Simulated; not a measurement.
Problem. Spin polarisation of the 4f7 shell in Eu2+. Start: [Xe] 4f(up 3.5, down 3.5); electrons of 4f are moved from spin down to spin up, other shells keep equal spins. All-electron calculation, non-relativistic Kohn-Sham, r2SCAN, spin-polarised, spherical densities, point nucleus; meta-GGA in the generalised Kohn-Sham scheme. Program: a radial shooting solver on a logarithmic mesh with Libxc functionals. Estimate the energy gained and the exchange splitting at a moment of 7 Bohr magnetons.

Solution. At moment 7 the spin-polarisation energy is -12.152 eV and the 4f exchange splitting 6.913 eV, that is 0.988 eV per Bohr magneton; E = -I m^2/4 would give I = 0.992 eV.

Of two timed runs behind this, the shorter took 0.21 s of wall time and the longer 0.22 s, on one thread (processor not recorded).
